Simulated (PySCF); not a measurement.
Screening by computed properties: pick the candidate that meets the target.

Each SMILES stands for a single optimised conformer of the isolated species, non-relativistic unless stated. Electronic properties by PySCF.

Dipoles, sizes and rotational constants follow the conformer. The torsions of the flexible species, by atom-mapped SMILES:
- `[CH2:1]=[CH:2][C:3](=[CH2:4])[F:5]`: C1–C2–C3–C4 180°
- `[CH2:1]=[CH:2][P:3]([SiH3:4])[C:5]([CH3:6])=[O:7]`: C1–C2–P3–Si4 -81°, C2–P3–C5–C6 180°
- `[F:1][CH2:2][C:3]1=[CH:4][CH2:5]1`: F1–C2–C3–C4 0°

The conformers of `CN1C[C@H](F)C=N1` aren't listed.

Problem. Wanted: electronic spatial extent ⟨r²⟩ about the centre of nuclear charge between 360 bohr² and 380 bohr² (wB97X-D/def2-SVPD) and smallest rotational constant above 3.1 GHz (GFN2-xTB), at GFN2-xTB geometries. Which candidate meets both?
A. `C1=C(F)CC1`
B. `C=CP([SiH3])C(C)=O`
C. `FCC1=CC1`
D. `C=C1C[C@@H]1F`
E. `C=CC(=C)F`
F. `F[C@H]1C=CC1`

Solution. A. Computed values:
| species | electronic spatial extent ⟨r²⟩ about the centre of nuclear charge | smallest rotational constant |
| --- | --- | --- |
| F[C@H]1C=CC1 | 350 bohr² | 3.838 GHz |
| C1=C(F)CC1 | 370 bohr² | 3.435 GHz |
| C=C1C[C@@H]1F | 398 bohr² | 3.260 GHz |
| C=CC(=C)F | 415 bohr² | 3.009 GHz |
| FCC1=CC1 | 444 bohr² | 2.723 GHz |
| C=CP([SiH3])C(C)=O | 1219 bohr² | 1.050 GHz |

Problem. Wanted: lowest singlet excitation between 5.6 eV and 6.4 eV (TDDFT wB97X-D/def2-SVPD) and lowest triplet excitation (Tamm–Dancoff) below 4.3 eV (TDA wB97X-D/def2-SVPD), at GFN2-xTB geometries. Which candidate meets both?
A. `C=C1C[C@@H]1F`
B. `C1=C(C1)CF`
C. `CN1C[C@H](F)C=N1`
D. `FC1=CCC1`
E. `C=CC(=C)F`
F. `C[C@@H]1C=C1F`

Solution. E. Computed values:
```
         species  lowest singlet excitation  lowest triplet excitation (Tamm–Dancoff)
CN1C[C@H](F)C=N1                    5.25 eV                                   3.50 eV
       C=CC(=C)F                    5.95 eV                                   3.35 eV
   C=C1C[C@@H]1F                    6.22 eV                                   4.41 eV
      C1=C(C1)CF                    6.52 eV                                   4.24 eV
   C[C@@H]1C=C1F                    6.76 eV                                   4.53 eV
        FC1=CCC1                    7.22 eV                                   4.64 eV
```

Problem. Wanted: HOMO energy between -9.8 eV and -9.4 eV (wB97X-D/def2-SVPD) and dipole moment above 1.6 D (wB97X-D/def2-SVPD), at GFN2-xTB geometries. Which candidate meets both?
A. `C=CC(=C)F`
B. `FC1=CCC1`
C. `C=C1C[C@@H]1F`
D. `F[C@H]1C=CC1`

Solution. D. Computed values:
```csv
species,HOMO energy,dipole moment
C=C1C[C@@H]1F,-9.84 eV,1.86 D
F[C@H]1C=CC1,-9.68 eV,2.01 D
FC1=CCC1,-9.07 eV,1.70 D
C=CC(=C)F,-8.86 eV,1.49 D
```

Problem. Wanted: HOMO–LUMO gap above 10 eV (wB97X-D/def2-SVPD) and static isotropic polarisability below 47 au (wB97X-D/def2-SVPD), at GFN2-xTB geometries. Which candidate meets both?
A. `F[C@H]1CC1=C`
B. `CN1C[C@H](F)C=N1`
C. `C=CC(=C)F`
D. `C(P(C(C)=O)[SiH3])=C`
E. `FC1=CCC1`

Solution. E. Computed values:
```csv
species,HOMO–LUMO gap,static isotropic polarisability
C(P(C(C)=O)[SiH3])=C,9.22 eV,106.9 au
C=CC(=C)F,9.49 eV,54.2 au
CN1C[C@H](F)C=N1,9.62 eV,63.3 au
F[C@H]1CC1=C,11.11 eV,48.4 au
FC1=CCC1,11.54 eV,45.3 au
```

Cost: 8 timed runs behind this (TDDFT wB97X-D/def2-SVPD; inputs of 10 to 16 atoms) took 10 s to 2 min of wall time each (median 25 s), on one thread of Arm Neoverse N1 (where recorded). Some hosts were shared with other jobs, which can slow a run.
